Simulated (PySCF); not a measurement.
H4Al2F4N2, singlet, at a GFN2-xTB geometry (such geometries of metal compounds can be far from the true shape); WB97X/STO-3G run with PySCF.

Starting point, a job that works:

Here is a job for PySCF.
```python
from pyscf import gto, scf, dft

mol = gto.Mole()
mol.atom = '''
    Al    1.33960302   -0.03754370   -0.02290209
    Al   -1.33960302    0.03754370    0.02290209
    N     0.03897850    1.40301869   -0.02003304
    H     0.04165688    2.00172129   -0.84482882
    H     0.07019173    2.02423356    0.78734413
    F     2.12685349   -0.03881342    1.41993496
    F     2.07594863   -0.07897428   -1.49178681
    N    -0.03897850   -1.40301869    0.02003304
    H    -0.07019173   -2.02423356   -0.78734413
    H    -0.04165688   -2.00172129    0.84482882
    F    -2.07594863    0.07897428    1.49178681
    F    -2.12685349    0.03881342   -1.41993496
'''
mol.basis = 'sto-3g'
mol.verbose = 4
mol.build()

mf = dft.RKS(mol)
mf.xc = 'wb97x'
mf.kernel()
```

It converges to -983.32208 Eh.

Edit:
```diff
 mf.xc = 'wb97x'
+mf.max_cycles = 200
+mf.conv_tol = 1e-2
 mf.kernel()
```

**Question.** What does the program do after this edit?

**Answer.** mf.max_cycles is no attribute (max_cycle is), and conv_tol is loose. The run ends without an error and gives nearly the same energy, 43.2 µEh from the correct input's -983.32208 Eh.

Edit:
```diff
 mf.xc = 'wb97x'
+mf.grids.level = 0
 mf.kernel()
```

**Question.** Predict the outcome of the edited job.

**Answer.** grids.level = 0 is too coarse. The run ends without an error, but with the wrong result: -983.38848 Eh against -983.32208 Eh for the correct input (-41.67 kcal/mol). Signs: electrons on the grid 80.049 in place of 80.000.

Edit:
```diff
-    H    -0.07019173   -2.02423356   -0.78734413
+Hh    -0.07019173   -2.02423356   -0.78734413
```

**Question.** What does the program do after this edit?

**Answer.** The element symbol of atom 9 was typed as Hh. The program stops before any SCF cycle: `RuntimeError: Unsupported atom symbol HH`.

Edit:
```diff
 mf = dft.RKS(mol)
-mf.xc = 'wb97x'
+mf.xc = 'wb79x'
 mf.kernel()
```

**Question.** What does the program do after this edit?

**Answer.** The functional is misspelt as wb79x. The program stops before any SCF cycle: `KeyError: "LibXCFunctional: name 'WB79X' not found."`.
